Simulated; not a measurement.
Species: the lawrencium ion Lr30+. Configuration: [Xe] 4f14 5d5. All-electron calculation, scalar-relativistic Kohn-Sham, PBE, spin-polarised, spherical densities, finite nucleus; open shells are filled with parallel spins first (spin-orbit coupling, left out, can overturn this in heavy ions); Fermi nuclear charge, rms radius 5.95 fm (estimated from 0.836 A^(1/3) + 0.57 fm). Program: a radial shooting solver on a logarithmic mesh with Libxc functionals.

X-ray form factor f0, the Fourier transform of the density (f0(0) = 73):

sin(theta)/lambda (1/angstrom),f0 (electrons)
0.05,72.848
0.1,72.394
0.15,71.651
0.2,70.635
0.25,69.370
0.3,67.884
0.4,64.378
0.5,60.390
0.6,56.191
0.8,48.021
1,40.988
1.25,34.099
1.5,28.820
2,21.163

Cost: the run behind this took 0.31 s of wall time on one thread (processor not recorded).
